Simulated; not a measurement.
Ni I, 28 electrons, occupied as [Ar] 3d8 4s2. All-electron calculation, non-relativistic Kohn-Sham, SOGGA, spin-unpolarised, spherical densities, point nucleus. Program: a radial shooting solver on a logarithmic mesh with Libxc functionals.

Unscreened Slater integrals over Kohn-Sham orbitals (hartree). Empty in this configuration: 4p.

integral,value
"F0(4s,4s)",0.31877
"F0(4s,3d)",0.40999
"G2(4s,3d)",0.045571
"F0(4s,3p)",0.41884
"G1(4s,3p)",0.020184
"F0(4s,3s)",0.41993
"G0(4s,3s)",0.014536
"F0(4s,4p)",0.24804
"G1(4s,4p)",0.14271
"F0(3d,3d)",0.94145
"F2(3d,3d)",0.42423
"F4(3d,3d)",0.26191
"F0(3d,3p)",1.0350
"F2(3d,3p)",0.48049
"G1(3d,3p)",0.59372
"G3(3d,3p)",0.35827
"F0(3d,3s)",1.0533
"G2(3d,3s)",0.44719
"F0(3d,4p)",0.28364
"F2(3d,4p)",0.044875
"G1(3d,4p)",0.019659
"G3(3d,4p)",0.014873
"F0(3p,3p)",1.1552
"F2(3p,3p)",0.57638
"F0(3p,3s)",1.1771
"G1(3p,3s)",0.77848
"F0(3p,4p)",0.28679
"F2(3p,4p)",0.032305
"G0(3p,4p)",0.0066743
"G2(3p,4p)",0.0074340
"F0(3s,3s)",1.2009
"F0(3s,4p)",0.28717
"G1(3s,4p)",0.0074386
"F0(4p,4p)",0.20899
"F2(4p,4p)",0.10217

Derived for the open shells (J is the average intra-shell exchange parameter used in DFT+U). 3d: Racah B = F2/49 - 5 F4/441 = 0.005688 hartree, C = 35 F4/441 = 0.02079 hartree, C/B = 3.65, F4/F2 = 0.617, J = (F2 + F4)/14 = 0.04901 hartree.

Cost: the run behind this took 0.13 s on one thread (processor not recorded).
